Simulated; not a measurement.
Values are calculated unless marked as measured or tabulated.
Question: Rg, configuration [Rn] 5f14 6d10 7s1 (a chosen configuration; the ground configuration is not known). Level of theory: non-relativistic Kohn-Sham, exchange-only LDA, spin-polarised, spherical densities, point nucleus; open shells are filled with parallel spins first (spin-orbit coupling, left out, can overturn this in heavy ions); relativity is left out, which matters for an element this heavy (a radial shooting solver on a logarithmic mesh with Libxc functionals). Some entries of the table are withheld. Estimate them.

orbital,occ.,eigenvalue (eV),<r> (bohr)
1s up,1,-148272.0,0.01361
1s down,1,-148272.0,0.01361
2s down,1,-26718.14,0.05657
2s up,1,-26718.14,0.05657
2p down,3,-26014.50,0.04759
2p up,3,-26014.50,0.04759
3s up,1,-7169.547,0.1389
3s down,1,-7169.546,0.1389
3p up,3,-6809.532,0.1311
3p down,3,-6809.531,0.1311
3d down,5,-6134.221,0.1127
3d up,5,-6134.221,0.1127
4s up,1,-2004.009,0.2871
4s down,1,-2004.008,0.2871
4p up,3,-1826.753,0.2840
4p down,3,-1826.752,0.2840
4d up,5,-1492.776,0.2750
4d down,5,-1492.776,0.2750
4f up,7,-1021.800,0.2535
4f down,7,-1021.800,0.2535
5s up,1,-478.3220,0.5621
5s down,1,-478.3203,0.5621
5p up,3,-401.0876,0.5756
5p down,3,-401.0856,0.5756
5d up,5,-260.6564,0.6083
5d down,5,-260.6541,0.6083
5f up,7,-81.6392,0.6990
5f down,7,-81.6382,0.6990
6s down,1,-70.4470,1.190
6s up,1,-70.4336,1.191
6p up,3,-45.3973,1.301
6p down,3,-45.3931,1.299
6d up,5,-7.6364,(1)
6d down,5,-7.4251,(2)
7s up,1,-3.5497,3.730
7s down,0,-2.4925,3.698

Answer: 
(1) 6d up <r> (bohr): 1.807
(2) 6d down <r> (bohr): 1.775

Time and hardware: the run behind this took 0.56 s of wall time on one thread (processor not recorded).
